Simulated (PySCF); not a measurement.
C3H8BN (SMILES BC.CC#N), singlet, geometry from GFN2-xTB; PBE/6-31G, IEF-PCM(dimethylsulfoxide) in PySCF.

PySCF was given this input:
```python
from pyscf import gto, scf, dft, solvent

mol = gto.M(
    atom='''
B     0.88257673   -1.16393495   -0.64767603
H     1.40654824   -1.85602670    0.17181090
H     1.64607713   -0.76040016   -1.47186437
C    -0.46459826   -1.83603183   -1.29181892
H    -0.97082065   -1.16209271   -1.98100142
H    -1.18328430   -2.12886637   -0.52814705
H    -0.19652675   -2.73038923   -1.84769267
C    -0.53902934    2.08281248    1.31057453
C    -0.00913608    0.94154390    0.62615603
N     0.42726024    0.02820069    0.08065843
H    -1.59323592    1.91946692    1.53574656
H    -0.44072800    2.96920721    0.68337416
H     0.00484696    2.24142373    2.24207511
''',
    basis='6-31g',
    verbose=4,
)

mf = dft.RKS(mol)
mf.xc = 'pbe'
mf = mf.PCM()
mf.with_solvent.method = 'IEF-PCM'
mf.with_solvent.eps = 46.826
mf.kernel()
```

Question: Write the output that PySCF gives for this input, abridged.

Answer: 
```
PySCF version 2.14.0

[INPUT] verbose = 4
[INPUT] num. atoms = 13
[INPUT] num. electrons = 38
[INPUT] charge = 0
[INPUT] spin (= nelec alpha-beta = 2S) = 0
[INPUT] symmetry False subgroup None
[INPUT] Mole.unit = angstrom
[INPUT] Symbol           X                Y                Z      unit          X                Y                Z       unit  Magmom
[...]
nuclear repulsion = 151.770438515483
number of shells = 41
number of NR pGTOs = 142
number of NR cGTOs = 61
basis = 6-31g
ecp = {}

******** <class 'pyscf.solvent._attach_solvent.PCMRKS'> ********
method = PCMRKS
initial guess = minao
damping factor = 0
level_shift factor = 0
DIIS = <class 'pyscf.scf.diis.CDIIS'>
diis_start_cycle = 1
diis_space = 8
diis_damp = 0
SCF conv_tol = 1e-09
SCF conv_tol_grad = None
SCF max_cycles = 50
direct_scf = True
direct_scf_tol = 1e-13
XC library pyscf.dft.libxc version 7.1.2
    S. Lehtola, C. Steigemann, M. J. T. Oliveira, and M. A. L. Marques,  SoftwareX 7, 1–5 (2018)
XC functionals = pbe
    J. P. Perdew, K. Burke, and M. Ernzerhof,  Phys. Rev. Lett. 77, 3865 (1996)
    J. P. Perdew, K. Burke, and M. Ernzerhof,  Phys. Rev. Lett. 78, 1396 (1997)
    J. P. Perdew, K. Burke, and M. Ernzerhof,  Phys. Rev. Lett. 77, 3865 (1996)
    J. P. Perdew, K. Burke, and M. Ernzerhof,  Phys. Rev. Lett. 78, 1396 (1997)
radial grids:
    Treutler-Ahlrichs [JCP 102, 346 (1995); DOI:10.1063/1.469408] (M4) radial grids

becke partition: Becke, JCP 88, 2547 (1988); DOI:10.1063/1.454033
pruning grids: <function nwchem_prune>
grids dens level: 3
symmetrized grids: False
atomic radii adjust function: <function treutler_atomic_radii_adjust>
small_rho_cutoff = 0
******** <class 'pyscf.solvent.pcm.PCM'> (In testing) ********

WARN: PCM is an experimental feature. It is still in testing.
Features and APIs may be changed in the future.

lebedev_order = 29 (302 grids per sphere)
eps = 46.826
frozen = False
Set gradient conv threshold to 3.16228e-05
Initial guess from minao.
tot grids = 148768
PCM E_diel = -0.000338326506844084
Solvent Energy = -0.000338326506844084
init E= -198.697973903363
[...]
PCM E_diel = -0.0344833025745825
Solvent Energy = -0.0344833025745825
cycle= 1 E= -198.280243898893  delta_E= 0.418  |g|= 0.633  |ddm|= 3.32
[...]
PCM E_diel = -0.00773432263258932
Solvent Energy = -0.00773432263258932
cycle= 2 E= -197.876266871112  delta_E= 0.404  |g|= 1.36  |ddm|= 2.07
[...]
PCM E_diel = -0.0263929195315934
Solvent Energy = -0.0263929195315934
cycle= 3 E= -198.37456548762  delta_E= -0.498  |g|= 0.325  |ddm|=  1.5
[...]
PCM E_diel = -0.0169681568285567
Solvent Energy = -0.0169681568285567
cycle= 4 E= -198.397961550585  delta_E= -0.0234  |g|= 0.101  |ddm|= 0.316
[...]
PCM E_diel = -0.0180446038735208
Solvent Energy = -0.0180446038735208
cycle= 5 E= -198.400057532744  delta_E= -0.0021  |g|= 0.0303  |ddm|= 0.107
[...]
PCM E_diel = -0.0181504045394607
Solvent Energy = -0.0181504045394607
cycle= 6 E= -198.400319325347  delta_E= -0.000262  |g|= 0.00425  |ddm|= 0.0349
[...]
PCM E_diel = -0.0181281015064768
Solvent Energy = -0.0181281015064768
cycle= 7 E= -198.400323563029  delta_E= -4.24e-06  |g|= 0.00151  |ddm|= 0.0053
[...]
PCM E_diel = -0.0181389406542448
Solvent Energy = -0.0181389406542448
cycle= 8 E= -198.400324231263  delta_E= -6.68e-07  |g|= 0.000187  |ddm|= 0.00171
[...]
PCM E_diel = -0.0181467607495075
Solvent Energy = -0.0181467607495075
cycle= 9 E= -198.400324241828  delta_E= -1.06e-08  |g|= 8.28e-05  |ddm|= 0.000327
[...]
PCM E_diel = -0.0181469148922294
Solvent Energy = -0.0181469148922294
cycle= 10 E= -198.400324243743  delta_E= -1.92e-09  |g|= 6.09e-06  |ddm|= 8.51e-05
[...]
PCM E_diel = -0.0181467088544406
Solvent Energy = -0.0181467088544406
cycle= 11 E= -198.400324243754  delta_E= -1.03e-11  |g|= 2.48e-06  |ddm|= 1.2e-05
[...]
PCM E_diel = -0.0181465933239071
Solvent Energy = -0.0181465933239071
Extra cycle  E= -198.400324243751  delta_E= 3.01e-12  |g|= 5.06e-06  |ddm|= 7.03e-06
converged SCF energy = -198.400324243751
```
